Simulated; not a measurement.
Reaction (redistribution): `CC[SiH2][AlH2]` + `FB(F)O[SiH3]` → `CC[SiH2]O[SiH3]` + `F[B](F)[AlH2]`

Computed with an electronic-structure code on PBE0-D4/def2-TZVP structures; ΔE is electronic, products minus reactants. CCSD(T)/CBS is the MP2 limit (def2-TZVPP, def2-QZVPP) plus CCSD(T) − MP2 in def2-TZVPP, frozen cores. DFT in def2-TZVPP. Each species was taken in one conformer, which may not be the lowest.

```
             level  ΔE (kJ/mol)  difference from CCSD(T)/CBS
            PBE-D4         56.8                         10.1
           PBE0-D4         58.5                         11.8
           ωB97X-V         45.8                         -0.9
           ωB97M-V         45.1                         -1.6
            r2SCAN         56.2                          9.5
     HF/def2-TZVPP         47.4                          0.7
    MP2/def2-TZVPP         46.4                         -0.3
SCS-MP2/def2-TZVPP         43.3                         -3.4
   CCSD/def2-TZVPP         50.1                          3.4
CCSD(T)/def2-TZVPP         50.5                          3.8
     HF/def2-QZVPP         45.3                         -1.4
    MP2/def2-QZVPP         43.5                         -3.2
SCS-MP2/def2-QZVPP         40.8                         -5.9
      HF/CBS(def2)         45.0                         -1.7
     MP2/CBS(def2)         42.6                         -4.1
    CCSD/CBS(def2)         46.3                         -0.4
       CCSD(T)/CBS         46.7                            0
```

Largest T1 diagnostic among the species: 0.014.

CCSD(T)/CBS has its own doubt, a few kJ/mol and more with outer-core shells, so smaller differences from it don't rank the levels.

Wall times of runs on species here (6 to 15 atoms): PBE-D4/def2-TZVPP single point (4 runs), 1.6 to 2.9 s each on 2 to 4 threads, plus one NVIDIA H100 GPU for one of the runs; PBE0-D4/def2-TZVP vibrational analysis (2 runs), 54 to 67 s each on 2 threads. They ran on AMD EPYC 7R13 or Arm Neoverse V1 (where recorded). Some hosts and some GPUs were shared, and the program was a development build.
